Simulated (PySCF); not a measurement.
Two species compared at the same levels of theory.

First species: C₆H₆FNO₂.
InChI=1S/C6H6FNO2/c1-2-5(7)6(9)10-4-3-8/h2H,4H2,1H3/b5-2-

Second species: cyclohexanone, C6H10O.
SMILES: `O=C1CCCCC1`

Levels: PBE0/pcSseg-1 for HOMO energy, LUMO energy and HOMO–LUMO gap. Geometries: GFN2-xTB. All species are isolated and taken at one optimised geometry, non-relativistic unless stated; the electronic structure was computed with PySCF and density fitting.

Dipoles, sizes and rotational constants follow the conformer. The torsions of the flexible species, by atom-mapped SMILES:
- `[CH3:1]/[CH:2]=[C:3](\[F:4])[C:5](=[O:6])[O:7][CH2:8][C:9]#[N:10]`: C2–C3–C5–O6 2°, C3–C5–O7–C8 179°, C5–O7–C8–C9 -86°

The conformers of `O=C1CCCCC1` aren't listed.

Values for the first species:

```
HOMO energy   : -7.96 eV
LUMO energy   : -1.70 eV
HOMO–LUMO gap : 6.26 eV
```

Task: Estimate the same properties for the second species, and the change in each.

Result: 
```json
{"property": "HOMO energy", "first": "-7.96 eV", "second": "-6.95 eV", "second less first": "+1.01 eV"}
{"property": "LUMO energy", "first": "-1.70 eV", "second": "-0.38 eV", "second less first": "+1.32 eV"}
{"property": "HOMO–LUMO gap", "first": "6.26 eV", "second": "6.57 eV", "second less first": "+0.31 eV"}
```

Cost: of two timed runs behind this (PBE0/pcSseg-1 NMR shielding; inputs of 16 to 17 atoms), the shorter needed 22 s of wall time and the longer 50 s, on one thread of Arm Neoverse N1 (where recorded). Some hosts were shared with other jobs, which can slow a run.
